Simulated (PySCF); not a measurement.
Give a GFN2-xTB geometry of `C#CC1=COC(=C)C=C1`.

```xyz
15
C8H6O angstrom
C      3.7534    0.2335   -0.1391
C      2.5577    0.2018   -0.0350
C      1.1500    0.1291    0.0377
C      0.4530    0.7407    1.0219
O     -0.8769    0.7089    1.1445
C     -1.6370    0.0081    0.2190
C     -2.9644   -0.0016    0.3766
C     -0.9355   -0.6645   -0.8550
C      0.4009   -0.6148   -0.9551
H      4.7987    0.2731   -0.2133
H      0.9203    1.3191    1.8071
H     -3.4303    0.5156    1.1935
H     -3.5934   -0.5290   -0.3131
H     -1.5425   -1.2032   -1.5645
H      0.9417   -1.1089   -1.7470
```

Orientation and origin are arbitrary. Atoms count from 1 in this order. The C–O distances run from 1.336 Å (C4–O5, drawn single) to 1.388 Å (O5–C6, drawn single), a spread of 0.052 Å. The 6-membered ring C3–C4–O5–C6–C8–C9 has internal angles of 117.6° to 124.7° (sum 720°, against 720° for a flat polygon); it is planar, 0.00 Å rms from its mean plane, widest ring torsion 0°. The 9 heavy atoms lie in one plane (0.001 Å rms). Of the pairs four or more bonds apart, H13···H14 is among the closest relative to their van der Waals radii: 2.50 Å, 104 % of the sum of Bondi's values.

Bonds between heavy atoms (Å): C1≡C2 1.201, C2–C3 1.411, C3=C4 1.352, C4–O5 1.336, O5–C6 1.388, C6=C7 1.337, C6–C8 1.449, C8=C9 1.341, C3–C9 1.449.

The geometry is computed with GFN2-xTB (gas phase).

Point group: Cs (every atom within 0.08 Å of its image). No frequency check.

Cost: the B3LYP/pcJ-1 indirect spin-spin coupling run behind this (15 atoms in its input) took 94 s of wall time on one thread (processor not recorded).
